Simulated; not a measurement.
`O[SiH2]/C=C\[SiH](O)O` + `C[SiH](O)F` → `C[SiH](F)O[SiH2]O` + `C=C[SiH](O)O`  (ligand exchange at the Si–C bond)

Calculated with an electronic-structure code (gas phase, PBE0-D4/def2-TZVP geometries, no zero-point term in ΔE). CCSD(T)/CBS is the MP2 limit (def2-TZVPP, def2-QZVPP) plus CCSD(T) − MP2 in def2-TZVPP, frozen cores. Functionals use def2-TZVPP. One conformer a species, not always the lowest.

Q: Is it downhill or uphill in electronic energy at CCSD(T)/CBS, and by how much? (Best estimate.)

A: Computed: Downhill: ΔE = -130.2 kJ/mol.

Q: What do these levels give: ωB97X-V, B2PLYP, PBE, r2SCAN, SCS-MP2/def2-TZVPP, CCSD(T)/def2-TZVPP? (Estimate.)

A: The calculation gave: ωB97X-V -128.8, B2PLYP -132.9, PBE -113.1, r2SCAN -125.7, SCS-MP2/def2-TZVPP -135.9, CCSD(T)/def2-TZVPP -129.7 kJ/mol.

Largest T1 diagnostic among the species: 0.012.

The D4 term adds +5.4 kJ/mol with B3LYP and +2.8 kJ/mol with PBE0; it sums over pairs of atoms, weighted by their polarisabilities, and B3LYP, whose exchange is more repulsive, gets the larger term. In def2-TZVPP, CCSD(T) changes the Hartree–Fock value by +29.5 kJ/mol (the triples alone add +5.0 kJ/mol) and MP2 changes it by +28.7 kJ/mol. From PBE to PBE0 (25 % exact exchange), in def2-TZVPP and without D4, ΔE moves by −8.0 kJ/mol.

B3LYP here is the variant with VWN-RPA as its local correlation; programs differ in this.

Wall times of runs on species here (9 to 15 atoms): PBE0-D4/def2-TZVPP single point (4 runs), 2.5 to 4.2 s each on 2 to 4 threads, plus one NVIDIA H100 GPU for 2 of the runs; PBE0-D4/def2-TZVP vibrational analysis (2 runs), 1.8 to 2.1 min each on 2 to 4 threads. They ran on AMD EPYC 7R13 or Arm Neoverse V2 (where recorded). Some hosts and some GPUs were shared, so the times are rough. The program was a development build.
